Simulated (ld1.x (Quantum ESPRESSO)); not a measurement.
**ytterbium (Yb): PAW pseudisation with PBE, scalar-relativistic reference atom.**

```json
{
  "Element": "ytterbium (Yb)",
  "Generator": "ld1.x (Quantum ESPRESSO) 7.5",
  "Type": "PAW",
  "Functional": "PBE",
  "Relativity": "scalar-relativistic",
  "Frozen core": "[Kr] 4d10",
  "Valence charge": "24",
  "Reference configuration": "4f14 5s2 5p6 5d0 6s2 6p0",
  "Partial waves": "5s (bound): rcut 1.55, rcutus 1.80 bohr; 6s (bound): rcut 1.55, rcutus 1.80 bohr; 5p (bound): rcut 2.55, rcutus 2.70 bohr; 6p (bound, empty): rcut 2.55, rcutus 2.70 bohr; 5d (bound, empty): rcut 2.80, rcutus 3.15 bohr; 5d channel at 1.7 Ry: rcut 2.80, rcutus 3.15 bohr; 4f (bound): rcut 1.30, rcutus 1.45 bohr; 4f channel at 3.15 Ry: rcut 1.30, rcutus 1.45 bohr",
  "Local potential": "all-electron potential smoothed inside 2.85 bohr (lloc = -1)",
  "Core correction": "Bessel-smoothed model core inside 1.25 bohr",
  "Augmentation charge": "BG, radius 1.30 bohr"
}
```

Estimate the cutoffs (Ry, on a coarse ladder) from which the occupation-weighted sum of valence levels, in a spherical-Bessel basis at the reference potential, stays within 10 and 1 mRy of its value at 400 Ry.

90 Ry and 140 Ry.

Does the potential have ghost states?

No extra level below or beside the all-electron valence levels (s, p, d, f tested).

Is the overlap operator S = 1 + Σ q|β⟩⟨β| positive definite (Bessel basis up to 400 Ry)?

Yes: its lowest eigenvalue is 0.09 (p channel).

Which valence shell sets the plane-wave cutoff?

4f: its level needs 80 Ry to come within 1 mRy, against 21 Ry for 6s.

Its largest configuration-test error is -31 meV (4f14 5s2 5p6 5d0 6s0 6p0). Test run stopped at test 3 of 7 (negative rho).

Time and hardware: the run behind this took 2.8 s of wall time on one thread (processor not recorded).
